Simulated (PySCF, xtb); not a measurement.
1-chloro-2-methylprop-1-ene (C4H7Cl), SMILES ClC=C(C)C.

GFN2-xTB (xtb 6.7.1) at its own geometry gives an orbital gap of 4.70 eV and a dipole moment of 2.36 D.

Geometry optimised at PBE0-D3(BJ)/def2-SVP.

Problem. What does CAM-B3LYP/def2-TZVP (PySCF) give? (The exact figures need the calculation; the answer reports its results.)

Solution. gap 9.43 eV (levels -8.13 and 1.30 eV), dipole 1.95 D.
